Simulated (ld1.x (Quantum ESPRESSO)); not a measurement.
# Pseudopotential generation for calcium: ultrasoft, PBE, scalar-relativistic.

| Property | Result |
| --- | --- |
| Element | Ca (Z = 20) |
| Generator | ld1.x (Quantum ESPRESSO) 7.5 |
| Type | ultrasoft |
| Functional | PBE |
| Relativity | scalar-relativistic |
| Frozen core | [Ne] |
| Valence charge | 10 |
| Reference configuration | 3s2 3p6 3d0 4s2 4p0 |
| Partial waves | 3s (bound): rcut 1.55, rcutus 1.75 bohr; 4s (bound): rcut 1.55, rcutus 1.75 bohr; 3p (bound): rcut 1.75, rcutus 2.00 bohr; 4p (bound, empty): rcut 1.75, rcutus 2.00 bohr; 3d (bound, empty): rcut 1.60, rcutus 1.90 bohr; 3d channel at 4.95 Ry: rcut 1.60, rcutus 1.90 bohr |
| Local potential | all-electron potential smoothed inside 1.85 bohr (lloc = -1) |
| Core correction | Bessel-smoothed model core, default radius (core density twice the valence density) |
| Augmentation charge | built from norm-conserving waves at rcut, not smoothed further |

Problem. Is the overlap operator S = 1 + Σ q|β⟩⟨β| positive definite (Bessel basis up to 400 Ry)?

Solution. Yes: its lowest eigenvalue is 0.07 (p channel).

Its largest configuration-test error is +531 meV (3s2 3p6 3d0 4s1 4p0). Test run stopped at test 2 of 7 (negative rho).

A Bessel basis up to 400 Ry misses an occupied level by 0.96 Ry, so cutoffs and ghosts were not judged. The potential misses its own reference levels by up to 1.3 eV, so it is not fit for use.

Cost: the run behind this took 2.4 s of wall time on one thread (processor not recorded).
